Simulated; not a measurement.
Question: Coulomb parameter of the 5f shell of the americium ion Am3+ in the model configuration [Rn] 5f5 7p1, as a second difference U = [E(n + 0.25) + E(n - 0.25) - 2 E(n)] / (0.25)^2 with all orbitals relaxed. "Bare": the charge of the atom changes with n. "Screened": the 7p shell takes up the change at fixed total charge, which measures U(5f,5f) + U(7p,7p) - 2 U(5f,7p). Method: scalar-relativistic Kohn-Sham, PBE, spin-unpolarised, spherical densities, finite nucleus; Fermi nuclear charge, rms radius 5.9048 fm; computed with a radial shooting solver on a logarithmic mesh with Libxc functionals. Estimate both.

Answer: U(bare) = 14.965 eV, U(screened by 7p) = 5.489 eV, against the Slater integral F0(5f,5f) = 20.770 eV with frozen orbitals.

Time and hardware: 5 timed runs behind this took 0.15 to 0.17 s of wall time each (median 0.15 s), on one thread (processor not recorded).
